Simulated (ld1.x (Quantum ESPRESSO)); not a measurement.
# polonium, TM: configuration errors across variants

ld1.x (Quantum ESPRESSO) 7.5 input, shortened:

```
&input
   title='Po', zed=84., rel=1, dft='BLYP', iswitch=3,
   config='[Xe] 4f14 5d10 6s2 6p2'
 /
 &inputp
   pseudotype=2, tm=.true., lloc=2,
   nlcc=.true., rcore=1.30
 /
3
6S  1  0   2.00   0.00  1.65  1.65  0.0
6P  2  1   2.00   0.00  2.30  2.30  0.0
5D  3  2  10.00   0.00  1.45  1.45  0.0
 &test
   configts(1)='5d10 6s2 6p2'
 /
```

All-electron excitation energies from the reference (eV): (1) 5d10 6s2 6p4 -25.990; (2) 5d10 6s2 6p3 -16.909; (3) 5d10 6s2 6p1 25.497; (4) 5d10 6s1 6p4 -4.740; (5) 5d10 6s2 6p4.3 -27.332; (6) 5d10 6s0 6p6 -2.649; (7) 5d10 6s1 6p5 -14.493.

A true bound ghost makes a file unfit for plane-wave use even where its test errors are small: the radial tests pick states by their node count and pass the ghost by.

Errors AE − PS in meV (a dash: test not solved or not reliable):

| change | (1) | (2) | (3) | (4) | (5) | (6) | (7) | bound ghosts |
| --- | --- | --- | --- | --- | --- | --- | --- | --- |
| base | +2.0 | +5.7 | -14 | -4.7 | -0.2 | -32 | -5.9 | s, p |
| all radii but the core radius scaled by about 0.80 (s 1.32, p 1.84, d 1.16 bohr) | -37 | -4.2 | -20 | -9.4 | -49 | -39 | -19 | s, p |
| all radii but the core radius scaled by about 0.84 (s 1.38, p 1.94, d 1.22 bohr) | -19 | 0.0 | -18 | -11 | -27 | -53 | -19 | s, p |
| all radii but the core radius scaled by about 1.05 (s 1.74, p 2.42, d 1.52 bohr) | +2.4 | +5.7 | -14 | -2.9 | +0.4 | -25 | -3.7 | s, p |
| all radii but the core radius scaled by about 1.26 (s 2.08, p 2.90, d 1.84 bohr) | -15 | +0.1 | -22 | +2.0 | -20 | +0.7 | -6.7 | s, p |
| all radii but the core radius scaled by about 1.39 (s 2.28, p 3.20, d 2.02 bohr) | -47 | -9.6 | -35 | 0.0 | -60 | +2.6 | -24 | s, p |

Task: Give the same row for: all radii but the core radius scaled by about 1.20 (s 1.98, p 2.76, d 1.74 bohr).

Result: -4.9, +3.2, -18, +1.6, -8.2, -4.0, -2.5; bound ghosts: s, p.

Run times: 7 timed runs behind this took 2.1 to 4.9 s of wall time each (median 2.3 s), on one thread (processor not recorded).
